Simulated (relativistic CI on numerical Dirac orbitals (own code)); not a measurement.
# Energy levels of Fl103+

Method of calculation: Dirac-Coulomb-Breit CI, orbitals from a KLI potential per configuration, model QED (radiative potential, 1s self-energy scaled to tabulated hydrogen-like ionisation energies up to Z = 110 and extrapolated), unscaled Slater integrals (own radial code, finite nucleus).

Configuration list (outside the closed core [Ne]): 3s, 3p, 3d, 4s, 4p, 4d, 4f, 5s, 5p, 5d, 5f, 5g, 6s, 6p, 6d. Levels of other configurations are missing.

The lowest level is 3s 2S_1/2, with 100 % of that term; Hund's rules for 3s give 2S with J = 1/2, in agreement.

| No. | Configuration | Term | J | E (eV) | % | Landé g |
| --- | --- | --- | --- | --- | --- | --- |
| 1 | 3s | 2S | 1/2 | 0.0 | 100 | 1.946 |
| 2 | 3p | 2P° | 1/2 | 303.3 | 100 | 0.609 |
| 3 | 3p | 2P° | 3/2 | 3717.9 | 100 | 1.296 |
| 4 | 3d | 2D | 3/2 | 4036.0 | 100 | 0.762 |
| 5 | 3d | 2D | 5/2 | 4644.3 | 100 | 1.166 |
| 6 | 4s | 2S | 1/2 | 10047.0 | 100 | 1.972 |
| 7 | 4p | 2P° | 1/2 | 10167.9 | 100 | 0.636 |
| 8 | 4p | 2P° | 3/2 | 11555.3 | 100 | 1.313 |
| 9 | 4d | 2D | 3/2 | 11675.2 | 100 | 0.779 |
| 10 | 4d | 2D | 5/2 | 11938.4 | 100 | 1.181 |
| 11 | 4f | 2F° | 5/2 | 11991.2 | 100 | 0.838 |
| 12 | 4f | 2F° | 7/2 | 12107.1 | 100 | 1.125 |
| 13 | 5s | 2S | 1/2 | 14404.8 | 100 | 1.984 |
| 14 | 5p | 2P° | 1/2 | 14463.9 | 100 | 0.647 |
| 15 | 5p | 2P° | 3/2 | 15154.3 | 100 | 1.321 |
| 16 | 5d | 2D | 3/2 | 15212.7 | 100 | 0.786 |
| 17 | 5d | 2D | 5/2 | 15348.2 | 100 | 1.188 |
| 18 | 5f | 2F° | 5/2 | 15374.9 | 100 | 0.845 |
| 19 | 5f | 2F° | 7/2 | 15434.7 | 100 | 1.131 |
| 20 | 5g | 2G | 7/2 | 15438.0 | 100 | 0.877 |
| 21 | 5g | 2G | 9/2 | 15472.9 | 100 | 1.100 |
| 22 | 6s | 2S | 1/2 | 16668.3 | 100 | 1.990 |
| 23 | 6p | 2P° | 1/2 | 16701.3 | 100 | 0.653 |
| 24 | 6p | 2P° | 3/2 | 17092.3 | 100 | 1.325 |
| 25 | 6d | 2D | 3/2 | 17125.1 | 100 | 0.790 |
| 26 | 6d | 2D | 5/2 | 17203.5 | 100 | 1.192 |

Energies count from the lowest computed level; ° marks odd parity.

The mean weight of the leading LS term, summed over parents, in these 26 levels is 100 %, and that of the leading jj configuration (from the same eigenvectors) 100 %.

At this charge energies of transitions that change n are usually good to better than 1 %, and those within a shell (Δn = 0) to a few per cent.

The calculation behind this took 1.1 s of wall time on one thread (processor not recorded).
